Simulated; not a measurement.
## From B to In: the atomisation energy (no zero-point term)

Gas-phase molecules, one atom swapped for its congeners: C3H5BCl2 `C=CCB(Cl)Cl`; C3H5AlCl2 `C=C[CH2][Al]([Cl])[Cl]`; C3H5Cl2Ga `C=C[CH2][Ga]([Cl])[Cl]`; C3H5Cl2In `C=C[CH2][In]([Cl])[Cl]`. All are singlets with charge 0.

Shapes, held fixed at every level: PBE0-D4/def2-TZVP. Flexible molecules stand in one conformer, not always the lowest. Programs: an electronic-structure code. Values in eV.

(1) How should the atomisation energy change along the series?

Answers

(1) At MP2/def2-TZVPP the atomisation energy falls at every step, from 46.04 to 41.63 eV. Every level shows the same order. For atoms past krypton def2 sets carry core potentials with scalar relativity. Relativity is left out for Ga. Outer-core shells of Ga, In are correlated, in sets that cover them unevenly. Spin-orbit coupling, which grows down the group, is left out (summed over each molecule's free atoms 0.09, 0.09, 0.15, 0.27 eV).

```
              level  C3H5BCl2  C3H5AlCl2  C3H5Cl2Ga  C3H5Cl2In
      HF/def2-TZVPP     34.92      33.74      32.22      31.11
   SPW92/def2-TZVPP     52.77      50.50      48.98      47.76
  PBE-D4/def2-TZVPP     47.40      45.45      43.85      42.70
B3LYP-D4/def2-TZVPP     46.02      44.31      42.64      41.49
BHLYP-D4/def2-TZVPP     44.86      43.35      41.70      40.55
 PBE0-D4/def2-TZVPP     46.69      44.90      43.29      42.12
     MP2/def2-TZVPP     46.04      44.49      43.00      41.63
```

Timing: 24 timed runs behind this (inputs of 11 atoms) took 1.8 s to 5.8 min of wall time each (median 6.5 s), on 2 to 4 threads of Arm Neoverse V1 or Arm Neoverse V2 (where recorded), plus one NVIDIA H100 GPU for one of the runs. Some hosts and some GPUs were shared, and the program was a development build.
